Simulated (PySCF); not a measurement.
Spectrum to structure. Computed with PySCF 2.14.0, density-fitted response routines, TDDFT wB97X-D/def2-SVPD, vertical, gas phase, core orbitals frozen in the response. Geometries: GFN2-xTB, one conformer each.

| state | E (eV) | λ (nm) | f |
| --- | --- | --- | --- |
| S1 | 6.57 | 188.7 | 0.157 |
| S2 | 6.74 | 183.9 | 0.035 |
| S3 | 6.83 | 181.4 | 0.011 |
| S4 | 6.94 | 178.8 | 0.064 |
| S5 | 7.28 | 170.3 | 0.0035 |
| S6 | 7.30 | 169.8 | 0.0035 |
| S7 | 7.37 | 168.3 | 0.016 |
| S8 | 7.50 | 165.4 | 0.043 |

Orbital energies (eV): HOMO-3 -10.45, HOMO-2 -10.32, HOMO-1 -9.85, HOMO -9.11, LUMO 1.48, LUMO+1 1.54, LUMO+2 1.73.

Task: Which candidate is it? All have the formula C4H11ClSi2.
A. `C[Si@H]1C[Si@H](CCl)C1`
B. `C=CC[SiH2][SiH2]CCl`
C. `C[Si]1(CCl)C[SiH2]C1`

Result: B. Its S1, at 6.57 eV, is the lowest among the candidates; the nearest of the others has S1 at 6.84 eV. S1 is HOMO→LUMO+1 (91%). Löwdin shares by element: HOMO carbon 74% or more, silicon 9% or more (atoms not listed hold the other 18%); LUMO silicon 41%, chlorine 14%, hydrogen 10% or more (atoms not listed hold the other 35%). At the same level the other candidates give, for their lowest levels:
- `C[Si]1(CCl)C[SiH2]C1`: 6.84 eV (f 0.021); 6.90 eV (f 0.004); 7.36 eV (f 0.003); 7.43 eV (f 0.005); 7.59 eV (f 0.080); T1 6.22 eV; HOMO -9.43, LUMO 1.83 eV
- `C[Si@H]1C[Si@H](CCl)C1`: 6.85 eV (f 0.018); 6.89 eV (f 0.000); 7.19 eV (f 0.008); 7.33 eV (f 0.002); 7.54 eV (f 0.004); T1 6.22 eV; HOMO -9.42, LUMO 1.86 eV

The values belong to the conformer `[CH2:1]=[CH:2][CH2:3][SiH2:4][SiH2:5][CH2:6][Cl:7]`: C1–C2–C3–Si4 104°, C2–C3–Si4–Si5 -64°, C3–Si4–Si5–C6 69°, Si4–Si5–C6–Cl7 51°.
Triplets come from the Tamm–Dancoff approximation.

Without π bonds the low states are Rydberg-like; a valence basis with one diffuse set may place them up to an eV too high.

Time and hardware: 3 timed runs behind this (TDDFT wB97X-D/def2-SVPD; inputs of 18 atoms) took 2.5 to 3 min of wall time each, on one thread of Intel Xeon at 2.5 GHz. The hosts were shared with other jobs.
